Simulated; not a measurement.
The same substitution along the group B, Ga, In.

Computed with an electronic-structure code on PBE0-D4/def2-TZVP structures; ΔE is electronic, products minus reactants. CCSD(T)/CBS is the MP2 limit (def2-TZVPP, def2-QZVPP) plus CCSD(T) − MP2 in def2-TZVPP, frozen cores. This one scheme is used for every species. Functionals use def2-TZVPP. B3LYP here is the variant with VWN-RPA as its local correlation; programs differ in this. Elements past krypton have def2 core potentials. For Ga, In outer-core shells are correlated without core-valence functions, which leaves a few kJ/mol of doubt a bond. Scalar relativity is left out up to krypton. One conformer a species, not always the lowest.

| reaction | HF/CBS(def2) (kJ/mol) | B3LYP-D4 (kJ/mol) | PBE-D4 (kJ/mol) |
| --- | --- | --- | --- |
| `COB(S)OC` + `CC(N)O` → `CNC(C)O` + `COB(O)S` | -12 | -15 | -19 |
| `C[O][Ga]([SH])[O]C` + `CC(N)O` → `CNC(C)O` + `C[O][Ga]([OH])[SH]` | -19 | -22 | -26 |
| `C[O][In]([SH])[O]C` + `CC(N)O` → `CNC(C)O` + `C[O][In]([OH])[SH]` | -22 | -25 | -27 |

Problem. Give the CCSD(T)/CBS values in the same order. (Estimate.)

Solution. The program gave: -20, -28, -30 kJ/mol.

Largest T1 diagnostic: 0.016, for `C[O][In]([OH])[SH]`.

Wall times of runs on species here: PBE0-D4/def2-TZVP vibrational analysis (2 runs), 2.1 to 2.4 min each. They ran on 2 threads of AMD EPYC 7R13 or Arm Neoverse V2, plus one NVIDIA H100 GPU for one of the runs. Shared hosts and GPUs; development build.
